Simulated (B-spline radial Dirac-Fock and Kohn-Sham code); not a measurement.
The computed values come from a B-spline atomic structure program: ΔSCF Dirac-Fock with Breit, self-energy and vacuum polarisation, finite nucleus, configuration average. No correlation.

**Question.** Identify the element and charge state from the binding energies below (tabulated ground configuration; the least bound level is included).

```csv
level,binding energy (eV)
1s,63146.4
2s,12281.8
3p1/2,3880.4
3p3/2,3647.8
3d3/2,3286.5
4s,1927.9
4p,1796.5
```

**Answer.** Yb³⁹⁺: Z = 70 with 31 electrons, [Ar] 3d10 4s2 4p1. The hydrogen-like estimate √(E/Ry) = 68.1 for the K level lies 1.9 below Z (screening lowers it, relativity raises it); the outermost level, at 1796.5 eV, fixes the charge.

**Question.** Identify the element and charge state from the binding energies below (tabulated ground configuration; the least bound level is included).

```csv
level,binding energy (eV)
2p1/2,10890.3
3s,3762.5
3p1/2,3550.7
3p3/2,3349.2
3d3/2,3002.4
3d5/2,2958.9
4p,1636.3
```

**Answer.** Er³⁷⁺: Z = 68 with 31 electrons, [Ar] 3d10 4s2 4p1.

**Question.** An atom or ion in its tabulated ground configuration has these computed binding energies (the last is its least bound level). Which is it?

| level | binding energy (eV) |
| --- | --- |
| 1s | 122390.0 |
| 2s | 29851.6 |
| 2p | 26808.0 |

**Answer.** Pa⁸³⁺: Z = 91 with 8 electrons, [He] 2s2 2p4. The hydrogen-like estimate √(E/Ry) = 94.8 for the K level lies 3.8 above Z (screening lowers it, relativity raises it); the outermost level, at 26808.0 eV, fixes the charge.
